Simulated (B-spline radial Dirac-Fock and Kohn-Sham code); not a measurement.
Core and valence levels of Se⁵⁺

System: selenium as Se⁵⁺ in the configuration [Ar] 3d10 4s1, inside a Watson sphere of charge -5 and radius 1.6 Å (a model of the Madelung potential; inside it an electron's potential energy is raised by 45.0 eV); nuclear rms radius 4.14 fm (A = 80).

Method: multi-electron Dirac-Fock with separately optimised hole states, Breit and Lamb-shift corrections added in first order. Computed with a radial B-spline solver. Correlation energy is missing from these numbers. Energies are counted from the vacuum level. Subshells whose hole state is unreliable or did not converge are left out.

All terms are in eV, carry their sign (relaxation lowers the binding energy) and add up to the binding energy; ⟨r⟩ is the mean radius of the orbital in the initial state.

| subshell | −ε (Koopmans) | relaxation | Gaunt | retardation | self-energy | vacuum polarisation | binding energy | ⟨r⟩ (bohr) |
| --- | --- | --- | --- | --- | --- | --- | --- | --- |
| K | 12770.8 | -47.73 | -19.68 | 1.33 | -9.92 | 1.00 | 12695.8 | 0.044 |
| L1 | 1721.7 | -22.37 | -1.44 | 0.05 | -1.07 | 0.10 | 1697.0 | 0.195 |
| L2 | 1540.7 | -24.53 | -2.71 | 0.29 | 0.12 | -0.01 | 1513.9 | 0.168 |
| L3 | 1498.5 | -24.09 | -1.90 | 0.32 | 0.03 | -0.01 | 1472.9 | 0.172 |
| M2 | 210.7 | -4.55 | -0.32 | 0.04 | 0.02 | 0.00 | 205.8 | 0.580 |
| M3 | 204.4 | -4.37 | -0.20 | 0.04 | 0.01 | 0.00 | 199.9 | 0.589 |
| M4 | 94.81 | -4.47 | -0.03 | 0.00 | 0.01 | 0.00 | 90.33 | 0.613 |
| M5 | 93.84 | -4.39 | 0.01 | 0.00 | 0.01 | 0.00 | 89.47 | 0.617 |
| N1 | 35.92 | -0.11 | -0.03 | 0.00 | -0.02 | 0.00 | 35.77 | 1.572 |

For the deepest level, K (1s), the Breit terms make up -0.145 % of the binding energy, QED -0.070 % and orbital relaxation -0.376 %.

Spin-orbit splittings: 2p 41.01 eV, 3p 5.95 eV, 3d 0.86 eV.
